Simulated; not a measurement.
Ionisation ladder of silver, from Ag XXXV to Ag XLV. Each ion is in the ground configuration listed by NIST, and IE = E(next ion) - E(this ion). All-electron calculation, scalar-relativistic Kohn-Sham, BLYP, spin-polarised, spherical densities, point nucleus; open shells are filled with parallel spins first (spin-orbit coupling, left out, can overturn this in heavy ions). Program: a radial shooting solver on a logarithmic mesh with Libxc functionals.

| species | configuration | E (hartree) | IE, Delta-SCF (eV) | -e(HOMO) (eV) | HOMO | IE, NIST (eV) | kind | error (eV) |
|---|---|---|---|---|---|---|---|---|
| Ag XXXV | [Ne] 3s2 3p1 | -4378.03104 | 2125.1 | 2091.1 | 3p up | 2131 | semi-emp. | -5.9 |
| Ag XXXVI | [Ne] 3s2 | -4299.93586 | 2302.7 | 2272.5 | 3s | 2302 | semi-emp. | +0.7 |
| Ag XXXVII | [Ne] 3s1 | -4215.31383 | 2379.1 | 2347.8 | 3s up | 2372.0 | semi-emp. | +7.1 |
| Ag XXXVIII | [Ne] | -4127.88496 | 5615.2 | 5520.2 | 2p | 5558 | semi-emp. | +57.2 |
| Ag XXXIX | [He] 2s2 2p5 | -3921.53046 | 5808.0 | 5713.3 | 2p down | 5753 | semi-emp. | +55.0 |
| Ag XL | [He] 2s2 2p4 | -3708.09174 | 5998.2 | 5905.2 | 2p down | 5966 | semi-emp. | +32.2 |
| Ag XLI | [He] 2s2 2p3 | -3487.66179 | 6258.2 | 6158.2 | 2p up | 6170 | semi-emp. | +88.2 |
| Ag XLII | [He] 2s2 2p2 | -3257.67871 | 6460.2 | 6360.6 | 2p up | 6551 | semi-emp. | -90.8 |
| Ag XLIII | [He] 2s2 2p1 | -3020.27011 | 6659.1 | 6561.7 | 2p up | 6785 | semi-emp. | -125.9 |
| Ag XLIV | [He] 2s2 | -2775.55204 | 7088.5 | 7015.5 | 2s | 7082 | semi-emp. | +6.5 |
| Ag XLV | [He] 2s1 | -2515.05374 | 7283.6 | 7208.7 | 2s up | 7271.3 | theory | +12.3 |

Reference values: NIST Atomic Spectra Database (exp. = measured, semi-emp. = semi-empirical, theory = theoretical value adopted there). The ionisation energy per charge of the ion left behind rises most, in proportion, at Ag XXXVIII ([Ne]), from 64.299 to 147.77 eV. Against the entries that are not theoretical the mean signed error is +0.1 % and the largest -1.9 %. Open shells are spherical and high-spin; term and fine-structure splittings are not resolved. Nuclear size, the Breit interaction and QED, all absent here, shift the 1s and 2s values of heavy ions.

Cost: 12 timed runs behind this needed 0.06 to 5.2 s of wall time each (median 0.11 s), on one thread (processor not recorded).
